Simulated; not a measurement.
```yaml
crystal:
  periodic: [false, false, false]
  atoms:
    - {symbol: Ru, position_ang: [-0.003944, -0.007977, 0.000000]}
    - {symbol: Sn, position_ang: [-0.008346, 0.001931, 2.738935]}
    - {symbol: C, position_ang: [0.861539, 1.855429, 3.501671]}
    - {symbol: C, position_ang: [-2.033345, -0.188752, 3.536180]}
    - {symbol: C, position_ang: [1.185695, -1.662899, 3.498863]}
    - {symbol: H, position_ang: [0.855942, 1.842730, 4.609713]}
    - {symbol: H, position_ang: [0.278778, 2.728043, 3.148310]}
    - {symbol: H, position_ang: [1.906134, 1.956547, 3.148451]}
    - {symbol: H, position_ang: [-2.662852, 0.653889, 3.190774]}
    - {symbol: H, position_ang: [-2.489327, -1.138591, 3.196125]}
    - {symbol: H, position_ang: [-1.997812, -0.182134, 4.643691]}
    - {symbol: H, position_ang: [0.768905, -2.625949, 3.145362]}
    - {symbol: H, position_ang: [2.230498, -1.573282, 3.143022]}
    - {symbol: H, position_ang: [1.180919, -1.653183, 4.606911]}
    - {symbol: Sn, position_ang: [0.007728, -0.004433, -2.738991]}
    - {symbol: C, position_ang: [-1.305286, 1.573373, -3.488495]}
    - {symbol: C, position_ang: [2.015075, 0.350549, -3.524662]}
    - {symbol: C, position_ang: [-0.714023, -1.911488, -3.523597]}
    - {symbol: H, position_ang: [-1.302309, 1.570196, -4.596584]}
    - {symbol: H, position_ang: [-0.957146, 2.561736, -3.130447]}
    - {symbol: H, position_ang: [-2.340263, 1.407784, -3.131153]}
    - {symbol: H, position_ang: [2.391129, 1.332244, -3.177263]}
    - {symbol: H, position_ang: [2.708766, -0.440373, -3.179871]}
    - {symbol: H, position_ang: [1.986138, 0.347311, -4.632381]}
    - {symbol: H, position_ang: [-0.066933, -2.740328, -3.177000]}
    - {symbol: H, position_ang: [-1.748930, -2.096769, -3.176205]}
    - {symbol: H, position_ang: [-0.705292, -1.885911, -4.631385]}
    - {symbol: C, position_ang: [1.928687, -0.007019, 0.045777]}
    - {symbol: O, position_ang: [3.087491, -0.006637, 0.079520]}
    - {symbol: C, position_ang: [-1.936557, -0.010859, -0.044469]}
    - {symbol: O, position_ang: [-3.095346, -0.013411, -0.077515]}
    - {symbol: C, position_ang: [-0.007506, 1.925157, -0.018943]}
    - {symbol: O, position_ang: [-0.011508, 3.084422, -0.033075]}
    - {symbol: C, position_ang: [-0.003009, -1.941092, 0.017679]}
    - {symbol: O, position_ang: [-0.003711, -3.100287, 0.031020]}
basis:
  gaussian: {orbitals: def2-SVP}
total_charge: -1
magnetization: {spin_polarized: true, initial_magnetization: 1}
hamiltonian: {xc: {name: r2SCAN}}
scf: {omitted_lower_state_checks: [starts]}
```

```sh
$ dft run in.yaml --threads 2 --pin off --events-out ev --progress --plain --max-ram 32768MiB --backend cuda --devices 0, --max-vram 18GiB
```

It prints (some lines left out):

```
Functional definition: r2SCAN
4077 factors; their error is unknown
mean field evaluation 1: about -33050.6456 eV, gradient 8.2e1 eV
mean field evaluation 2: about -33008.5677 eV, gradient 1.2e2 eV
mean field evaluation 4: about -33081.2253 eV, gradient 1.7e1 eV
mean field evaluation 8: about -33082.9362 eV, gradient 3.0e0 eV
mean field evaluation 16: about -33083.0022 eV, gradient 6.2e-2 eV
mean field evaluation 32: about -33082.8892 eV, gradient 9.2e-5 eV
mean field -33082.88922248 eV, -1215.7737545382 hartree, gradient 1.1e-5 eV, S^2 0.757855; 0 other end points of the search recorded, 0 dependent functions left out
reference -33082.88924853 eV, -1215.7737554956 hartree; 86, 85 occupied and 283, 284 virtual orbitals, 4077 factors
Total energy: -33082.88924853 eV, -1215.7737554956 hartree
Checks for a lower state left out: starts
```

It took 10 s on 2 threads of AMD EPYC 7R13 on a shared host and a share (18 GiB) of an NVIDIA H100 80GB HBM3, peak host memory 1.4 GiB.

In the def2 sets Ru, Sn take a core potential; there is no spin–orbit coupling. The highest occupied level of an anion often lies above zero with these methods, and sets without diffuse functions describe the outer electron poorly.
